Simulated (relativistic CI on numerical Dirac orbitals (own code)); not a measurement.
**Electric-dipole transitions in Rn⁸⁴⁺**

Method of calculation: Dirac-Coulomb-Breit CI, KLI orbitals optimised for each configuration, model QED, unscaled Slater integrals (own radial code, finite nucleus).

CI space: 1s², 1s2s, 1s2p, 1s3s, 1s3p, 1s3d, 1s4s, 1s4p, 1s4d, 1s4f, 1s5s, 1s5p, 1s5d, 1s5f, 1s5g, 1s6s, 1s6p, 1s6d, 2s². Levels of other configurations are missing.

```tsv
λ vac (nm)	Lower	Upper	A (s⁻¹)	log gf	S velocity/length
0.07251	1s2p ³P°1 [3]	1s3d ³D2 [13]	3.30e+15	0.11	1.00
0.08738	1s2p ³P°2 [6]	1s3d ³D3 [16]	3.33e+15	0.43	1.00
0.08772	1s2p ¹P°1 [7]	1s3d ¹D2 [17]	2.98e+15	0.24	1.00
0.20991	1s3p ³P°1 [9]	1s4d ³D2 [23]	2.81e+14	-0.03	1.00
0.24450	1s3p ³P°2 [12]	1s4d ³D3 [26]	3.62e+14	0.36	1.00
0.24493	1s3d ³D2 [13]	1s4f ³F°3 [27]	7.04e+14	0.65	1.00
0.24520	1s3d ³D1 [14]	1s4f ³F°2 [28]	6.33e+14	0.46	1.00
0.24529	1s3p ¹P°1 [15]	1s4d ¹D2 [29]	3.27e+14	0.17	1.00
0.25502	1s3d ³D3 [16]	1s4f ³F°4 [30]	7.16e+14	0.80	1.00
0.25521	1s3d ¹D2 [17]	1s4f ¹F°3 [31]	6.82e+14	0.67	1.00
0.52661	1s4p ³P°2 [22]	1s5d ³D3 [40]	7.45e+13	0.34	1.00
0.52749	1s4d ³D2 [23]	1s5f ³F°3 [41]	1.28e+14	0.57	1.00
0.52798	1s4d ³D1 [24]	1s5f ³F°2 [42]	1.15e+14	0.38	1.00
0.54622	1s4d ³D3 [26]	1s5f ³F°4 [45]	1.35e+14	0.73	1.00
0.54625	1s4f ³F°3 [27]	1s5g ³G4 [44]	2.19e+14	0.94	1.00
0.54647	1s4f ³F°2 [28]	1s5g ³G3 [46]	2.08e+14	0.81	1.00
0.54658	1s4d ¹D2 [29]	1s5f ¹F°3 [47]	1.29e+14	0.61	1.00
0.55496	1s4f ³F°4 [30]	1s5g ³G5 [48]	2.22e+14	1.05	1.00
0.55511	1s4f ¹F°3 [31]	1s5g ¹G4 [49]	2.16e+14	0.95	1.00
1.2676	1s3s ³S1 [8]	1s3p ³P°2 [12]	6.43e+12	-0.11	1.01
```

Terms are leading LS components. Brackets give the number of a level in order of energy, since labels repeat. The list gives strong lines, with weight on those to low levels, among the lowest 59 of 60 levels, so that lines to higher ones, which can be the strongest, are missing. Levels whose partners in the same complex of configurations lie outside the list can be far off, and so can their lines. Rates are taken at the computed energies, electric ones in the length gauge. A velocity-to-length ratio far from 1 marks an uncertain rate.

At this charge energies of transitions that change n are usually good to better than 1 %, and those within a shell (Δn = 0) to a few per cent.

LS names give the leading component of a level, which can be under half, so a name can repeat, a term be missing and a line seem to break the LS rules.

Cost: a run of the calculation behind this needed 2.4 s (wall time) on one thread (processor not recorded).
